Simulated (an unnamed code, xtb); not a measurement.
One start relaxed at several levels (xtb for GFN2-xTB, else the unnamed code in def2-TZVP; correlated levels with the program's default frozen cores; the unnamed code runs restricted): H3NSi3, drawn as N=[si]1[siH][siH]1.

```xyz
7

N      0.4328     1.6196    -1.6356
Si     0.9626    -1.1665     0.5955
Si    -1.0169    -0.4941     0.9036
Si     0.2173     0.4690    -0.5157
H     -0.3451     2.2766    -1.8632
H      2.0574    -2.0938     0.9180
H     -2.3082    -0.6108     1.5974
```
Charge 0, spin multiplicity 1.

MP2 started from a stationary point reached with PBE0/def2-TZVP. The start has about Cs symmetry, which a relaxation tends to keep; saddle points are then followed down their imaginary modes, and whether a run stops on one can hang on numerical noise. Bonds are judged by distance (1.2 times the sum of covalent radii, 1.32 for bridging hydrogen, 1.5 where pieces are held stiffly; atoms across a flat four-ring of two O, N, S or halogen bridges, and doubly bridged s-block atoms, are not joined).

| level | first stationary point | lowering from it (kcal/mol) | final structure | point group | N–Si bonds (Å) | Si–Si bonds (Å) | N–H bonds (Å) | lowest mode (cm⁻¹) | rough cost (core-s, shared machine) |
|---|---|---|---|---|---|---|---|---|---|
| GFN2-xTB | first-order saddle, 57i cm⁻¹ | 0.0 | same bonds | C1 | 1.623 | 2.241 to 2.420 | 1.008 | 66 | - |
| PBE | minimum | 0.0 | same bonds | Cs | 1.610 | 2.175 to 2.305 | 1.021 | 159 | 200 |
| PBE0 | minimum | 0.0 | same bonds | Cs | 1.588 | 2.155 to 2.277 | 1.009 | 183 | 300 |
| MP2 | minimum | 0.0 | same bonds | Cs | 1.599 | 2.175 to 2.297 | 1.014 | 177 | 600 (from a pre-relaxed start) |

GFN2-xTB: Another start of this set ends 30.2 kcal/mol lower at this level ([SiH]#[Si]N=[SiH2]; Cs).
PBE: Another start of this set ends 32.3 kcal/mol lower at this level (bonds 3 H–Si, 2 N–Si, 2 Si–Si; C1).
PBE0: Another start of this set ends 27.2 kcal/mol lower at this level (N[Si]1=[Si]=[SiH]1; Cs).
MP2: Another start of this set ends 24.9 kcal/mol lower at this level (N[Si]1=[Si]=[SiH]1; Cs).
